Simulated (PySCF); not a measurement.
B(H)3(HNMe2) cation (C2H10BN), SMILES B.CNC (of its parts, which are bonded in the computed structure), charge +1, multiplicity 2.

Geometry optimised at B3LYP-D3(BJ)/def2-SVP. The multiplicity is an assumed one; no other spin state was optimised. The isomer is the one that the SMILES or the coordinates give; other isomers of the formula were not compared.

Two levels are set side by side: PBE/def2-TZVP (PySCF) and M06-2X/def2-TZVP (PySCF). Same geometry, gas phase. Differences are taken from unrounded values.

| quantity | M06-2X |
|---|---|
| α-spin orbital gap (eV) | 10.53 |
| β-spin orbital gap (eV) | 8.90 |
| mean polarisability (bohr³) | 46.0 |

Problem. What does PBE give, and how far is it from M06-2X? (Estimate from the structure and the level; the computed values follow.)

Solution. 
```csv
quantity,PBE,PBE minus M06-2X
α-spin orbital gap (eV),6.73,-3.80
β-spin orbital gap (eV),3.81,-5.09
mean polarisability (bohr³),47.4,1.4
```

PBE's more diffuse valence density responds more strongly to a field. Differences between two approximate levels are no errors against the true value.

Rough cost on one machine, each run with all the roots and properties that it gave: M06-2X against PBE about 3 times.
